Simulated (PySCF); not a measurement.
Redox energetics: 1-methyl-2-pyrrolidinone

Molecule: 1-methyl-2-pyrrolidinone, `CN1CCCC1=O` (C5H9NO). Coordinates in Å; atoms count from 1 in this order:
```
C     2.1096   -0.0460    0.3052
N     0.6859   -0.0693    0.1426
C     0.0378    0.3100   -1.0914
C    -1.4239   -0.0916   -0.8628
C    -1.5833   -0.0325    0.6537
C    -0.1767   -0.2428    1.1882
O     0.1404   -0.4912    2.3337
H     2.3374   -0.3245    1.3426
H     2.5201    0.9599    0.1078
H     2.5999   -0.7607   -0.3761
H     0.1459    1.3981   -1.2730
H     0.4927   -0.2096   -1.9507
H    -2.1243    0.5549   -1.4089
H    -1.5803   -1.1223   -1.2165
H    -2.2710   -0.7772    1.0760
H    -1.9214    0.9575    1.0044
```

Computed at ωB97X-D3(BJ)/ma-def2-TZVP // PBE0-D3(BJ)/ma-def2-SVP with PySCF (density fitting, grid level 2). The prefix ma- adds one diffuse s and one diffuse p function on all atoms but H. Zero-point and thermal terms (298.15 K, 1 bar) come from unscaled GFN2-xTB harmonic frequencies, with soft modes damped to free rotors in the entropy. These were taken at the GFN2-xTB minima.

Frontier levels of the parent: HOMO -9.33 eV, LUMO 1.03 eV.

Oxidation to the radical cation:
| Quantity | Value |
| --- | --- |
| Vertical ionisation energy (electronic) | 9.06 eV |
| Adiabatic ionisation energy (with zero-point energy) | 8.72 eV |
| Adiabatic, electronic part | 8.84 eV |
| Vertical gap at the product's structure | 8.51 eV |
| Inner reorganisation energy (four-point) | 549 meV |
| Relaxation of product / of parent | 214 / 335 meV |
| ⟨S²⟩ of the product | 0.763 |
| Largest spin populations | N2 0.76, O7 0.18, C6 -0.11 |
| Largest changes of atomic charge | N2 0.30, O7 0.23, H (on C1) 0.08, H (on C3) 0.08 |
| Distances that move most (Å) | N2–C6 1.367 → 1.469; C6–O7 1.214 → 1.190; C5–C6 1.519 → 1.496; N2–C3 1.445 → 1.429 |
| Potential in acetonitrile | 6.46 V absolute, 1.91 V against Fc+/Fc computed at 4.54 V (solvation -31 → -248 kJ/mol) |

Reduction to the radical anion:
* Vertical electron affinity (electronic): -0.89 eV
* Adiabatic electron affinity (with zero-point energy): -0.74 eV
* Adiabatic, electronic part: -0.89 eV
* Vertical gap at the product's structure: -0.86 eV
* ⟨S²⟩ of the product: 0.750
* Largest spin populations: C3 0.23, H (on C3) 0.15, C1 0.12, H (on C3) 0.11
* Largest changes of atomic charge: C3 -0.21, H (on C3) -0.14, C1 -0.11, H (on C3) -0.10
* Distances that move most (Å): N2–C6 1.367 → 1.355; C6–O7 1.214 → 1.224; C5–C6 1.519 → 1.513; C3–H 1.102 → 1.108

Solvents are IEF-PCM continua (electrostatics only, gas-phase structures); absolute potentials refer to an electron at rest in vacuum. Fc+/Fc in acetonitrile, 4.54 V, is ωB97X-D3(BJ)/ma-def2-TZVP on PBE0-D3(BJ)/def2-SVP structures with GFN2-xTB thermal terms. Benchmark calculations put it near 5.0 V in acetonitrile and DMSO, so it is about 0.5 V low, and the value against it can read up to that much too high.

Measured values (NIST Chemistry WebBook, evaluated or the median of agreeing entries): vertical ionisation energy 9.17 eV (computed 9.06, difference -0.11).

Note: the gas-phase radical anion comes out unbound at this level, so its gas-phase values hang on the basis; a negative vertical affinity means that the electron isn't bound at that structure, so the value and what is derived from it hang on the basis.

Run with `OMP_NUM_THREADS=1 python redox_run.py task.json out` on 1 thread of Arm Neoverse V2, a shared host. Structures, frequencies and single points: 25 min of wall time.

Differences come from unrounded values, so a last digit can differ from that of the printed terms.
